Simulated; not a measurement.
Relaxation of GeH(OH)3 (start shape: trigonal monopyramidal, second arrangement of the ligands; pre-relaxed with PBE0/def2-TZVP). Method: frozen-core MP2/def2-TZVP, restricted.

Input:
```yaml
crystal:
  periodic: [false, false, false]
  atoms:
    - { symbol: Ge, position_ang: [-0.146671, -0.416905, -0.17392] }
    - { symbol: O, position_ang: [-0.328638, -0.628513, 1.565052] }
    - { symbol: H, position_ang: [-0.773247, 0.128613, 1.956448] }
    - { symbol: O, position_ang: [1.560084, -0.334124, -0.615204] }
    - { symbol: H, position_ang: [2.080298, 0.165253, 0.019756] }
    - { symbol: O, position_ang: [-0.949697, 1.134828, -0.470748] }
    - { symbol: H, position_ang: [-0.711376, 1.531824, -1.311731] }
    - { symbol: H, position_ang: [-0.730553, -1.580976, -0.969852] }
basis:
  gaussian: { orbitals: def2-TZVP }
correlation:
  method: mp2
scf:
  omitted_lower_state_checks: [cluster_reference, increment]
magnetization:
  spin_polarized: false
relax:
  f_tol: 0.004
  max_steps: 150
  escape_saddle: false
```

Output:

```
[...]
12 core orbitals not correlated
reference -62653.54748384 eV, -2302.4754019312 hartree; 18, 18 occupied and 135, 135 virtual orbitals, 1227 factors
densities: 0.63 GiB planned
second order -26.35590947 eV of doubles, -0.00000000 eV of singles
the calculation of the forces begins
relax step   5: F+E_penalty+E_count = -62679.90339330 eV  Δ(F+E_penalty+E_count) = -1.070e-4 eV  max|allowed force component| = 2.496e-2 eV/Å  Δτ_max = 0.0114 Å  (57 SCF iters, accepted)
these checks for a lower state are left out or cut short: starts, cluster_reference, orbital_swaps, neighbouring_geometries, increment
integrals: 0.21 GiB planned
1227 factors; integrals over basis functions are off by at most 2.6e-4 eV
mean field: 0.69 GiB planned
mean field -62653.55136009 eV, -2302.4755443809 hartree, gradient 9.3e-7 eV, S^2 0.000000; 0 other end points of the search recorded, 0 dependent functions left out
12 core orbitals not correlated
reference -62653.55136009 eV, -2302.4755443809 hartree; 18, 18 occupied and 135, 135 virtual orbitals, 1227 factors
densities: 0.63 GiB planned
second order -26.35204371 eV of doubles, -0.00000000 eV of singles
the calculation of the forces begins
relax step   6: F+E_penalty+E_count = -62679.90340380 eV  Δ(F+E_penalty+E_count) = -1.050e-5 eV  max|allowed force component| = 1.534e-2 eV/Å  Δτ_max = 0.0095 Å  (57 SCF iters, accepted)
these checks for a lower state are left out or cut short: starts, cluster_reference, orbital_swaps, neighbouring_geometries, increment
integrals: 0.21 GiB planned
1227 factors; integrals over basis functions are off by at most 2.6e-4 eV
mean field: 0.69 GiB planned
mean field -62653.55034688 eV, -2302.4755071460 hartree, gradient 9.3e-7 eV, S^2 0.000000; 0 other end points of the search recorded, 0 dependent functions left out
12 core orbitals not correlated
reference -62653.55034688 eV, -2302.4755071460 hartree; 18, 18 occupied and 135, 135 virtual orbitals, 1227 factors
densities: 0.63 GiB planned
second order -26.35314069 eV of doubles, -0.00000000 eV of singles
the calculation of the forces begins
relax step   7: F+E_penalty+E_count = -62679.90348757 eV  Δ(F+E_penalty+E_count) = -8.376e-5 eV  max|allowed force component| = 4.288e-3 eV/Å  Δτ_max = 0.0108 Å  (58 SCF iters, accepted)
these checks for a lower state are left out or cut short: starts, cluster_reference, orbital_swaps, neighbouring_geometries, increment
integrals: 0.21 GiB planned
1227 factors; integrals over basis functions are off by at most 2.6e-4 eV
mean field: 0.69 GiB planned
mean field evaluation 96: about -62653.2592 eV, gradient 6.4e-3 eV
mean field -62653.55001973 eV, -2302.4754951237 hartree, gradient 9.3e-7 eV, S^2 0.000000; 0 other end points of the search recorded, 0 dependent functions left out
12 core orbitals not correlated
reference -62653.55001973 eV, -2302.4754951237 hartree; 18, 18 occupied and 135, 135 virtual orbitals, 1227 factors
densities: 0.63 GiB planned
second order -26.35348440 eV of doubles, -0.00000000 eV of singles
the calculation of the forces begins
relax step   8: F+E_penalty+E_count = -62679.90350413 eV  Δ(F+E_penalty+E_count) = -1.656e-5 eV  max|allowed force component| = 3.706e-3 eV/Å  Δτ_max = 0.0044 Å  (57 SCF iters, accepted)
these checks for a lower state are left out or cut short: starts, cluster_reference, orbital_swaps, neighbouring_geometries, increment
integrals: 0.21 GiB planned
1227 factors; integrals over basis functions are off by at most 2.6e-4 eV
mean field: 0.69 GiB planned
mean field -62653.54973245 eV, -2302.4754845661 hartree, gradient 9.3e-7 eV, S^2 0.000000; 0 other end points of the search recorded, 0 dependent functions left out
12 core orbitals not correlated
reference -62653.54973245 eV, -2302.4754845661 hartree; 18, 18 occupied and 135, 135 virtual orbitals, 1227 factors
densities: 0.63 GiB planned
second order -26.35378729 eV of doubles, -0.00000000 eV of singles
the calculation of the forces begins
relax step   9: F+E_penalty+E_count = -62679.90351974 eV  Δ(F+E_penalty+E_count) = -1.561e-5 eV  max|allowed force component| = 1.066e-2 eV/Å  Δτ_max = 0.0079 Å  (57 SCF iters, accepted)
these checks for a lower state are left out or cut short: starts, cluster_reference, orbital_swaps, neighbouring_geometries, increment
integrals: 0.21 GiB planned
1227 factors; integrals over basis functions are off by at most 2.6e-4 eV
mean field: 0.69 GiB planned
mean field evaluation 128: about -62653.5501 eV, gradient 2.1e-6 eV
mean field -62653.55014429 eV, -2302.4754997011 hartree, gradient 9.3e-7 eV, S^2 0.000000; 0 other end points of the search recorded, 0 dependent functions left out
12 core orbitals not correlated
reference -62653.55014429 eV, -2302.4754997011 hartree; 18, 18 occupied and 135, 135 virtual orbitals, 1227 factors
densities: 0.63 GiB planned
second order -26.35338071 eV of doubles, -0.00000000 eV of singles
the calculation of the forces begins
relax step  10: F+E_penalty+E_count = -62679.90352500 eV  Δ(F+E_penalty+E_count) = -5.260e-6 eV  max|allowed force component| = 5.543e-3 eV/Å  Δτ_max = 0.0025 Å  (57 SCF iters, accepted)
these checks for a lower state are left out or cut short: starts, cluster_reference, orbital_swaps, neighbouring_geometries, increment
integrals: 0.21 GiB planned
1227 factors; integrals over basis functions are off by at most 2.6e-4 eV
mean field: 0.69 GiB planned
mean field -62653.55055786 eV, -2302.4755148995 hartree, gradient 9.3e-7 eV, S^2 0.000000; 0 other end points of the search recorded, 0 dependent functions left out
12 core orbitals not correlated
reference -62653.55055786 eV, -2302.4755148995 hartree; 18, 18 occupied and 135, 135 virtual orbitals, 1227 factors
densities: 0.63 GiB planned
second order -26.35296864 eV of doubles, -0.00000000 eV of singles
the calculation of the forces begins
relax step  11: F+E_penalty+E_count = -62679.90352650 eV  Δ(F+E_penalty+E_count) = -1.504e-6 eV  max|allowed force component| = 7.322e-4 eV/Å  Δτ_max = 0.0010 Å  (57 SCF iters, accepted)
these checks for a lower state are left out or cut short: cluster_reference, increment
integrals: 0.21 GiB planned
1227 factors; integrals over basis functions are off by at most 2.6e-4 eV
mean field: 0.69 GiB planned
mean field evaluation 160: about -62651.2399 eV, gradient 3.9e1 eV
mean field -62653.55055786 eV, -2302.4755148995 hartree, gradient 9.3e-7 eV, S^2 0.000000; 1 other end points of the search recorded, 0 dependent functions left out
12 core orbitals not correlated
reference -62653.55055786 eV, -2302.4755148995 hartree; 18, 18 occupied and 135, 135 virtual orbitals, 1227 factors
densities: 0.63 GiB planned
second order -26.35296864 eV of doubles, -0.00000000 eV of singles
the calculation of the forces begins
Total energy: -62679.90352650 eV, -2303.4439686344 hartree
Atom 0 at    -0.136523    -0.410406    -0.168526 Å, force    -0.000611    -0.000106    -0.000200 eV/Å
Atom 1 at    -0.326216    -0.629402     1.568544 Å, force    -0.000000     0.000229     0.000130 eV/Å
Atom 2 at    -0.799085     0.118913     1.955225 Å, force     0.000074    -0.000106    -0.000014 eV/Å
Atom 3 at     1.571850    -0.362764    -0.606205 Å, force    -0.000329    -0.000187    -0.000264 eV/Å
Atom 4 at     2.091790     0.172513     0.006625 Å, force     0.000292     0.000235     0.000332 eV/Å
Atom 5 at    -0.920100     1.153928    -0.450715 Å, force     0.000699    -0.000157    -0.000732 eV/Å
Atom 6 at    -0.753509     1.510651    -1.331546 Å, force    -0.000370     0.000121     0.000678 eV/Å
Atom 7 at    -0.728007    -1.553434    -0.973602 Å, force     0.000246    -0.000028     0.000070 eV/Å
Dipole moment:    -0.053509     0.298886    -0.128481 e Å
Checks for a lower state left out: cluster_reference, increment
```

Vibrations at the relaxed geometry, end of the output:

```
Total energy: -62679.90352635 eV, -2303.4439686288 hartree
Atom 0 at    -0.136523    -0.410406    -0.168526 Å, force    -0.000622    -0.000097    -0.000197 eV/Å
Atom 1 at    -0.326216    -0.629402     1.568545 Å, force    -0.000000     0.000229     0.000129 eV/Å
Atom 2 at    -0.799085     0.118913     1.955225 Å, force     0.000074    -0.000106    -0.000014 eV/Å
Atom 3 at     1.571850    -0.362764    -0.606205 Å, force    -0.000323    -0.000188    -0.000267 eV/Å
Atom 4 at     2.091790     0.172513     0.006625 Å, force     0.000292     0.000236     0.000333 eV/Å
Atom 5 at    -0.920100     1.153928    -0.450714 Å, force     0.000703    -0.000164    -0.000731 eV/Å
Atom 6 at    -0.753509     1.510652    -1.331546 Å, force    -0.000370     0.000120     0.000679 eV/Å
Atom 7 at    -0.728007    -1.553434    -0.973602 Å, force     0.000246    -0.000030     0.000069 eV/Å
Dipole moment:    -0.053509     0.298886    -0.128481 e Å
Vibrations: 95.41 175.06 238.74 256.03 275.72 316.96 708.76 721.69 728.40 748.39 770.27 894.46 924.21 931.52 2285.66 3834.88 3838.10 3847.57 cm⁻¹, zero-point energy 1.338524 eV
Checks for a lower state left out: cluster_reference, increment
```

Outcome: the intended bonds are there, in a shape that is tetrahedral; minimum. Bonds are judged by distance (1.2 times the sum of covalent radii, 1.32 for bridging hydrogen, 1.5 where pieces are held stiffly; atoms across a flat four-ring of two O, N, S or halogen bridges, and doubly bridged s-block atoms, are not joined).
